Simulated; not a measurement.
## Ligand exchange: C2H6O + Cu(NH2)(NH3) → CH5NO + Cu(CH3)(NH3)

Species: C2H6O `COC`, singlet; Cu(NH2)(NH3), singlet; CH5NO `CON`, singlet; Cu(CH3)(NH3), singlet. The partners trade CH3 for NH2: O–CH3 and Cu–NH2 bonds give way to O–NH2 and Cu–CH3.

Shapes, held fixed at every level: PBE0-D4/def2-TZVP. Flexible molecules stand in one conformer, not always the lowest. Programs: an electronic-structure code. Electronic energies: no zero-point or thermal term.

```
                level                    kind  ΔE (kJ/mol) core time (sum over the molecules)
          HF/def2-SVP            Hartree–Fock       +154.6                                  –
        HF/def2-TZVPP            Hartree–Fock       +171.5                                  –
    PBE-D4/def2-TZVPP                     GGA       +145.4                               22 s
  BHLYP-D4/def2-TZVPP           global hybrid       +162.9                               25 s
r2SCAN0-D4/def2-TZVPP           global hybrid       +160.0                               38 s
   wB97X-V/def2-TZVPP  range-separated hybrid       +155.8                               65 s
   wB97M-V/def2-TZVPP  range-separated hybrid       +154.0                               89 s
```

wB97M-V/def2-TZVPP gives ΔE = +154.0 kJ/mol; the levels span +145.4 to +171.5. The median of the levels is +155.8. No measured value is set beside it here. Relativity is left out for Cu. Core time is wall time times threads, on shared x86 and Arm servers, and rough.

Time and hardware: 31 timed runs behind this (inputs of 8 to 9 atoms) needed 0.8 to 63 s of wall time each (median 3.1 s), on 2 to 4 threads of various AMD EPYC and Arm Neoverse processors (where recorded), plus one NVIDIA H100 GPU for one of the runs. Some hosts and some GPUs were shared, so the times are rough. The program was a development build.
